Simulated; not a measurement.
Two isomers of C2H4F2OSi: A = `F[C@@H]1CO[Si@H]1F`, B = `C=C(F)[SiH](O)F`.

Program: an electronic-structure code. Geometries: PBE0-D4/def2-TZVP. ΔE: electronic, gas phase. CCSD(T)/CBS is the MP2 limit (def2-TZVPP, def2-QZVPP) plus CCSD(T) − MP2 in def2-TZVPP, frozen cores. DFT in def2-TZVPP. Each species was taken in one conformer, which may not be the lowest.

A:

```xyz
10

F    -1.638    1.203   -0.037
C    -0.301    0.855   -0.067
C     0.019   -0.225   -1.117
O     0.512   -1.305   -0.282
Si    0.268   -0.491    1.133
F     1.611   -0.215    1.936
H     0.292    1.764   -0.171
H     0.793    0.061   -1.833
H    -0.885   -0.533   -1.647
H    -0.671   -1.113    2.087
```

B:

```xyz
10

C    -0.461    1.094   -1.167
C    -0.614    0.685    0.083
F    -1.377    1.413    0.930
Si    0.117   -0.871    0.821
O     1.249   -1.485   -0.174
F     0.740   -0.456    2.227
H     0.135    0.503   -1.850
H    -0.927    2.002   -1.533
H    -0.877   -1.933    1.051
H     2.016   -0.951   -0.388
```

Task: Which isomer does CCSD(T)/CBS put lower? Give the gap. (Best estimate.)

Result: the program gave: B, by 17.2 kcal/mol.

Task: Give E(B) − E(A) in kcal/mol with B2PLYP, PBE0-D4, r2SCAN-D4, MP2/def2-TZVPP, ωB97M-V, HF/def2-TZVPP, CCSD/def2-TZVPP. (Estimate.)

Result: The calculation gave: B2PLYP -17.6, PBE0-D4 -13.4, r2SCAN-D4 -16.3, MP2/def2-TZVPP -16.3, ωB97M-V -15.3, HF/def2-TZVPP -19.1, CCSD/def2-TZVPP -16.5. None reverses the order clearly.

Largest T1 diagnostic: 0.012.

From PBE to PBE0 (25 % exact exchange), in def2-TZVPP and without D4, E(B) − E(A) moves by +1.2 kcal/mol. In def2-TZVPP, CCSD(T) changes the Hartree–Fock value by +2.4 kcal/mol (the triples alone add −0.2 kcal/mol) and MP2 changes it by +2.8 kcal/mol.

Wall-clock times of runs on species here (10 atoms): PBE0-D4/def2-TZVPP single point (2 runs), 2 to 3.3 s each; r2SCAN-D4/def2-TZVPP single point (2 runs), 3 to 5.5 s each; wB97M-V/def2-TZVPP single point (2 runs), 7 to 13 s each; MP2/def2-QZVPP single point (2 runs), 16 to 25 s each; PBE0-D4/def2-TZVP vibrational analysis, 2.7 min; CCSD(T)/def2-TZVPP single point (2 runs), 1.8 to 4.2 min each. They ran on 4 threads of Arm Neoverse V1 or Intel Xeon Platinum 8488C. The hosts were shared, and the program was a development build.
